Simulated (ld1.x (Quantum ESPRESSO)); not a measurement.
## Logarithmic derivatives: platinum (Pt), PAW

- Element: Pt
- Generator: ld1.x (Quantum ESPRESSO) 7.5
- Type: PAW
- Functional: LDA (PZ)
- Relativity: scalar-relativistic
- Frozen core: [Kr] 4d10
- Valence charge: 32
- Reference configuration: 4f14 5s2 5p6 5d10 6s0 6p0
- Partial waves: 5s (bound): rcut 1.25, rcutus 1.30 bohr; 6s (bound, empty): rcut 1.25, rcutus 1.30 bohr; 5p (bound): rcut 1.50, rcutus 1.95 bohr; 6p (bound, empty): rcut 1.50, rcutus 1.95 bohr; 5d (bound): rcut 2.45, rcutus 2.60 bohr; 5d channel at 3.65 Ry: rcut 2.45, rcutus 2.60 bohr; 4f (bound): rcut 0.75, rcutus 0.80 bohr; 4f channel at -1.25 Ry: rcut 0.75, rcutus 0.80 bohr
- Local potential: all-electron potential smoothed inside 1.50 bohr (lloc = -2)
- Core correction: Bessel-smoothed model core inside 0.65 bohr
- Augmentation charge: BESSEL, radius 0.65 bohr

The phase is arctan(r·u′/u) with u = r·R(r), unwrapped; energies in Ry, scanned from -9 to 5 Ry. A pole is an energy at which the radial function vanishes at the test radius. The pseudo phase is shifted by a multiple of π to meet the all-electron one at the reference energy, and phase errors are pseudo minus all-electron; the curves can meet again beyond the range given. Levels narrower than the energy grid can be missing from the lists of poles. n/a: not evaluated, since a narrow level or a reset projector energy made the automatic matching unsafe.

| channel | radius (bohr) | reference energy (Ry) | poles, all-electron | poles, pseudo | unbroken range about the reference energy with phases within 0.05 rad | phase error 1 Ry above the reference energy (rad) |
| --- | --- | --- | --- | --- | --- | --- |
| s | 2.86 | -0.38 | 1.08 | 1.08 | n/a | n/a |
| p | 2.86 | -0.05 | -3.95, 2.52 | -3.95, 1.99 | below 1.7 | -0.029 |
| d | 2.86 | -0.35 | -0.07 | -0.07 | the whole range | -0.002 |
| f | 2.86 | -5.00 | 3.36 | 3.36 | the whole range | +0.000 |

Phases in the f channel:

```
E (Ry)  all-electron  pseudo
 -9.00         1.460   1.460
 -8.52         1.457   1.457
 -8.04         1.454   1.454
 -7.56         1.451   1.451
 -7.08         1.447   1.447
 -6.60         1.444   1.444
 -6.12         1.439   1.439
 -5.64         1.435   1.435
 -5.16         1.429   1.429
 -4.68         1.424   1.424
 -4.20         1.417   1.417
 -3.72         1.409   1.409
 -3.24         1.401   1.401
 -2.76         1.390   1.390
 -2.28         1.378   1.378
 -1.80         1.363   1.363
 -1.32         1.343   1.343
 -0.84         1.317   1.317
 -0.36         1.281   1.281
  0.12         1.226   1.226
  0.60         1.128   1.128
  1.08         0.910   0.910
  1.56         0.204   0.206
  2.04        -0.946  -0.944
  2.52        -1.344  -1.343
  3.00        -1.500  -1.498
  3.48        -1.592  -1.591
  3.96        -1.670  -1.667
  4.44        -1.760  -1.755
  4.92        -1.917  -1.902
```

Timing: the run behind this took 4.3 s on one thread (processor not recorded).
